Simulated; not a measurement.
Consider the formal hydrolysis of a C–C bond: `[SiH3][SiH2]CC=S` + H₂O → `OC[SiH2][SiH3]` + `C=S`.

Program: an electronic-structure code. Geometries: PBE0-D4/def2-TZVP. ΔE: electronic, gas phase. CCSD(T)/CBS adds triple-zeta CCSD(T) − MP2 to the extrapolated MP2 energy (def2 sets, frozen cores). This one scheme is used for every species. DFT in def2-TZVPP. Each species was taken in one conformer, which may not be the lowest.

`[SiH3][SiH2]CC=S`:

```xyz
13

Si    1.885   -0.289    0.788
Si   -0.426   -0.015    1.038
C    -1.210    0.721   -0.544
C    -1.044   -0.244   -1.639
S     0.229   -0.343   -2.629
H     2.216   -1.408   -0.128
H     2.497    0.971    0.291
H     2.449   -0.594    2.133
H    -0.724    0.923    2.156
H    -1.086   -1.316    1.336
H    -0.677    1.653   -0.745
H    -2.263    0.921   -0.326
H    -1.847   -0.980   -1.733
```

H₂O:

```xyz
3

O     0.161   -0.343   -0.088
H    -0.113    0.346   -0.696
H    -0.048   -0.003    0.784
```

`OC[SiH2][SiH3]`:

Cartesian coordinates in Å:
```
O -0.821 2.487 -0.653
C -0.960 1.146 -0.207
Si 0.707 0.258 -0.016
Si 0.436 -1.985 0.601
H -0.361 2.482 -1.496
H -1.454 1.196 0.767
H -1.627 0.568 -0.862
H 1.550 0.968 0.984
H 1.410 0.326 -1.333
H 1.757 -2.660 0.716
H -0.378 -2.707 -0.414
H -0.261 -2.081 1.913
```

`C=S`:

Cartesian coordinates in Å:
```
C -0.055 0.013 0.094
S 0.746 -0.184 -1.277
H -0.104 -0.766 0.855
H -0.587 0.936 0.328
```

Is it downhill or uphill in electronic energy at CCSD(T)/CBS, and by how much? (Estimate.)

Computed: Uphill: ΔE = +110.0 kJ/mol.

What do these levels give: ωB97X-V, ωB97M-V, PBE, PBE0, HF/def2-TZVPP, MP2/def2-TZVPP, SCS-MP2/def2-TZVPP, HF/def2-QZVPP, MP2/def2-QZVPP, HF/CBS(def2), MP2/CBS(def2), CCSD/CBS(def2)? (An estimate is asked.)

Computed: ωB97X-V 99.9, ωB97M-V 103.7, PBE 98.8, PBE0 102.4, HF/def2-TZVPP 85.6, MP2/def2-TZVPP 119.3, SCS-MP2/def2-TZVPP 106.2, HF/def2-QZVPP 85.9, MP2/def2-QZVPP 122.9, HF/CBS(def2) 86.0, MP2/CBS(def2) 125.4, CCSD/CBS(def2) 106.3 kJ/mol.

Largest T1 diagnostic among the species: 0.016.

In def2-TZVPP, CCSD(T) changes the Hartree–Fock value by +18.3 kJ/mol (the triples alone add +3.8 kJ/mol) and MP2 changes it by +33.7 kJ/mol. From PBE to PBE0 (25 % exact exchange), in def2-TZVPP and without D4, ΔE moves by +3.7 kJ/mol. The D4 term adds +14.4 kJ/mol with B3LYP and +8.1 kJ/mol with PBE0; it sums over pairs of atoms, weighted by their polarisabilities, and B3LYP, whose exchange is more repulsive, gets the larger term.

B3LYP here is the variant with VWN-RPA as its local correlation; programs differ in this.

Wall times of runs on species here (3 to 13 atoms): B97M-V/def2-TZVPP single point (2 runs), 0.55 to 2.3 s each on 2 threads; wB97X-V/def2-TZVPP single point (4 runs), 0.5 to 15 s each on 2 to 4 threads; PBE0-D4/def2-TZVP vibrational analysis (2 runs), 0.8 to 12 s each on 2 threads; CCSD(T)/def2-QZVPP single point (2 runs), 1.4 to 19 s each on 2 threads; PBE0-D4/def2-TZVP relaxation (4 runs), 0.8 to 70 s each on 2 to 4 threads; CCSD(T)/def2-TZVPP single point (4 runs), 0.3 s to 6 min each on 2 to 4 threads. The processor was Arm Neoverse V1 (where recorded). Some hosts were shared, and the program was a development build.
